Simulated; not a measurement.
Results of a calculation; reference values are marked as such.
Kinetic energies: the exact non-interacting value of the Kohn-Sham orbitals and orbital-free approximations, as 100 (|E| - |E exact|)/|E exact|, negative where the magnitude is too small. Species: S+ [Ne] 3s2 3p3; Cu [Ar] 3d10 4s1; As [Ar] 3d10 4s2 4p3. Level of theory: non-relativistic Kohn-Sham, PBE, spin-polarised, spherical densities, point nucleus (a radial shooting solver on a logarithmic mesh with Libxc functionals). Every spin shell is full or empty, so the densities are truly spherical. Functionals are evaluated on that one density, not self-consistently.

\begin{tabular}{lrrr}
functional & S+ & Cu & As \\ \hline
exact (hartree) & 397.089 & 1639.11 & 2234.14 \\
Thomas-Fermi & -7.26 & -6.45 & -6.09 \\
von Weizsacker & -39.18 & -50.06 & -52.24 \\
TF + vW & +53.57 & +43.48 & +41.67 \\
TF + vW/9 & -0.50 & -0.91 & -0.78 \\
TF + vW/5 & +4.91 & +3.53 & +3.47 \\
LC94 & +0.19 & -0.14 & -0.02 \\
APBEK & +0.32 & -0.05 & +0.07 \\
revAPBEK & +0.68 & +0.20 & +0.29 \\
Perdew 92 & -0.49 & -0.89 & -0.77 \\
Thakkar & -0.02 & -0.57 & -0.50 \\
Pearson & -1.53 & -1.34 & -1.16 \\
LKT & +30.70 & +23.64 & +22.52 \\
PG1 & +24.87 & +18.73 & +17.81 \\
DePristo-Kress & +0.09 & -0.22 & -0.12 \\
Ernzerhof & +0.13 & -0.51 & -0.42 \\
\end{tabular}

Timing: 3 timed runs behind this took 0.11 to 0.19 s of wall time each, on one thread (processor not recorded).
